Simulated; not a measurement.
Results of a calculation; reference values are marked as such.
Species: the manganese ion Mn2+. Configuration: [Ar] 3d5 (the NIST ground configuration). Level of theory: non-relativistic Kohn-Sham, PBE, spin-polarised, spherical densities, point nucleus; open shells are filled with parallel spins first (a radial shooting solver on a logarithmic mesh with Libxc functionals).

Unscreened Slater integrals over Kohn-Sham orbitals (eV). They are taken over the spin-up orbitals. Empty in this configuration: 4s.

F0(3d,3d): 22.438
F2(3d,3d): 10.305
F4(3d,3d): 6.3956
F0(3d,3p): 24.499
F2(3d,3p): 11.515
G1(3d,3p): 14.307
G3(3d,3p): 8.6344
F0(3d,3s): 25.037
G2(3d,3s): 10.819
F0(3d,2p): 31.596
F2(3d,2p): 5.7234
G1(3d,2p): 4.1292
G3(3d,2p): 2.3420
F0(3d,4s): 11.815
G2(3d,4s): 1.5917
F0(3p,3p): 27.151
F2(3p,3p): 13.589
F0(3p,3s): 27.800
G1(3p,3s): 18.436
F0(3p,2p): 36.953
F2(3p,2p): 7.2418
G0(3p,2p): 2.8102
G2(3p,2p): 2.9381
F0(3p,4s): 12.120
G1(3p,4s): 0.83735
F0(3s,3s): 28.508
F0(3s,2p): 37.980
G1(3s,2p): 3.0850
F0(3s,4s): 12.179
G0(3s,4s): 0.59989
F0(2p,2p): 100.04
F2(2p,2p): 47.114
F0(2p,4s): 13.092
G1(2p,4s): 0.31180
F0(4s,4s): 9.4957

Derived for the open shells (J is the average intra-shell exchange parameter used in DFT+U). 3d: Racah B = F2/49 - 5 F4/441 = 0.1378 eV, C = 35 F4/441 = 0.5076 eV, C/B = 3.68, F4/F2 = 0.621, J = (F2 + F4)/14 = 1.193 eV.

Run time: the run behind this took 0.22 s (wall time) on one thread (processor not recorded).
